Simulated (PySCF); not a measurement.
BaF2, triplet, at the geometry of the source list (a higher spin typed on purpose: for a closed-shell molecule this is an excited state) (core potentials on Ba).

Input for PySCF:
```python
from pyscf import gto, scf, dft

mol = gto.M(
    atom='''
Ba   -0.000000   -0.000000   -0.000000
F    -0.264400    1.573900   -1.383100
F     0.264400   -1.573900    1.383100
''',
    basis='def2-svp',
    ecp={'Ba': 'def2-svp'},
    charge=0,
    spin=2,
    verbose=4,
)

mf = dft.UKS(mol)
mf.xc = 'pbe0'
mf.kernel()
```

Question: What Mulliken (on the basis functions themselves) charges in atom order does PySCF with PBE0/def2-SVP give?

Answer: Ba1 0.60, F2 -0.30, F3 -0.30

Question: Predict the <S^2> from PBE0/def2-SVP.

Answer: 2.007

Question: Estimate the total energy that PBE0/def2-SVP returns for this input.

Answer: -224.730122 Ha

Question: Give the number of basis functions at the level PBE0/def2-SVP.

Answer: 51

These values belong to the state on which the SCF converged, which isn't shown to be the lowest.
